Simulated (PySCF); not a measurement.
Which determinant of SnAt lies lowest?

Unrestricted PBE0; basis Sn def2-SVP with ECP28, At def2-SVP with ECP60; scalar-relativistic core potentials; PySCF 2.14. Outer shells of the fragments: Sn 4d10 5s2 5p2; At 5d10 6s2 6p5.

Followed along the bond (rough minima from three points):

```csv
2Ms+1,unpaired,⟨S²⟩ at the start,R at minimum (Å),Te (eV)
2,π ↑,0.75,2.83,0.00
4,"σ ↑, π ↑↑",3.75,none in the scan,≤ 2.64
```

Solutions found at the starting distance of 2.775 Å, counted from the lowest of them; the search is not exhaustive and high or unbound solutions are not listed, so other states can lie among these:

```tsv
2Ms+1	unpaired	term	E (eV)	⟨S²⟩	⟨Lz²⟩	μ (D)
2	π ↑	²Π	0.00	0.75	1.01	-1.78
2	σ ↑	²Σ⁺	2.19	0.75	0.00	-1.95
4	σ ↑, π ↑↑	⁴Σ⁻	2.68	3.75	0.00	0.47
4	π ↑↑↑	⁴Π	3.10	3.76	1.00	3.75
2	σ ↓, π ↑↑	mixed	3.21	1.76	0.00	1.10
2	σ ↑, π ↑↓	mixed	3.27	1.76	2.01	0.90
2	π ↑↑↓	mixed	3.39	1.76	3.02	3.76
2	σ ↑	mixed	4.07	0.76	2.00	1.06
4	σ ↑↑, π ↑	⁴Π	4.43	3.75	1.01	0.16
4	σ ↑, π ↑↑	mixed	4.76	3.75	2.01	3.04
```

A term symbol is given only where ⟨S²⟩ and ⟨Lz²⟩ are close to those of a pure state; real π, δ and φ orbitals otherwise mix terms. A positive dipole means Sn(−)At(+).

These are scalar-relativistic numbers at best; spin–orbit coupling would shift them, the dissociation energy most. Counting both spins, an empty level lies below a filled one in some of these solutions, because spin and occupation are held.

The PySCF run behind this (2 atoms in its input) took 8.4 s (wall time) on one thread of Arm Neoverse V2. The host was shared with other jobs, which can slow a run.
